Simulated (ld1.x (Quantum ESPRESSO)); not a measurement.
## uranium (U), TM: configuration errors across variants

U, norm-conserving Troullier–Martins (Kleinman–Bylander form), made with ld1.x (Quantum ESPRESSO) 7.5 (PBE, scalar-relativistic). Core [Xe] 4f14 5d10, reference 5f3 6s2 6p6 6d1 7s1.5 7p0 (charge +0.5). Waves: 6p (bound): rc 2.20 bohr; 6d (bound): rc 3.30 bohr; 5f (bound): rc 1.05 bohr; 6s (bound): rc 1.50 bohr. Local part: the s channel. Core correction: none.

Occupied shells without a wave of their own: 7s. They enter only through the test configuration that unscreens the potential.

All-electron excitation energies from the reference (eV): (1) 5f3 6s2 6p6 6d1 7s2 7p0 -2.721; (2) 5f3 6s2 6p6 6d1 7s1 7p0 3.985; (3) 5f3 6s2 6p6 6d1 7s0 7p0 16.033; (4) 5f3 6s2 6p6 6d0 7s0 7p0 34.179; (5) 5f3 6s2 6p5 6d1 7s2 7p0 24.868; (6) 5f3 6s2 6p6 6d2 7s0 7p0 5.498.

For the base: The 7s level has no wave, so the channel is fitted at the deeper level alone: the likely source of the large errors.

Tests that are not counted but printed errors over 1 eV. “base”: 5f4 6s2 6p6 6d0 7s2 7p0 (pseudo-atom not self-consistent, printed error -1369 eV). “all radii scaled by about 0.91 (s 1.36, p 2.00, d 3.00, f 0.96 bohr)”: 5f4 6s2 6p6 6d0 7s2 7p0 (solver errors, printed error -1351 eV). “all radii scaled by about 1.04 (s 1.56, p 2.30, d 3.44, f 1.10 bohr)”: 5f4 6s2 6p6 6d0 7s2 7p0 (solver errors, printed error -1024 eV).

2 further variants failed, have other tests or too few solved ones, and are left out.

The file “all radii scaled by about 0.76 (s 1.14, p 1.68, d 2.52, f 0.80 bohr)” misses its own reference levels by 3.2 eV.

Errors AE − PS in meV (a dash: test not solved or not reliable):

| change | (1) | (2) | (3) | (4) | (5) | (6) | bound ghosts |
| --- | --- | --- | --- | --- | --- | --- | --- |
| base | +34 | -44 | -167 | -228 | +19 | -127 | none |
| all radii scaled by about 0.76 (s 1.14, p 1.68, d 2.52, f 0.80 bohr) | -1011 | +1185 | +3388 | +1613 | -4619 | +4779 | not determined |
| all radii scaled by about 0.91 (s 1.36, p 2.00, d 3.00, f 0.96 bohr) | +46 | -59 | -227 | -307 | +40 | -170 | none |
| all radii scaled by about 1.04 (s 1.56, p 2.30, d 3.44, f 1.10 bohr) | +36 | -47 | -178 | -244 | +22 | -136 | none |

Question: Give the same row for: all radii scaled by about 1.11 (s 1.66, p 2.44, d 3.66, f 1.16 bohr).

Answer: +46, -60, -228, -309, +35, -172; bound ghosts: none. Not counted: 5f4 6s2 6p6 6d0 7s2 7p0 (pseudo-atom not self-consistent, printed error -1358 eV).

Cost: 5 timed runs behind this needed 3 to 4.3 s of wall time each (median 3.1 s), on one thread (processor not recorded).
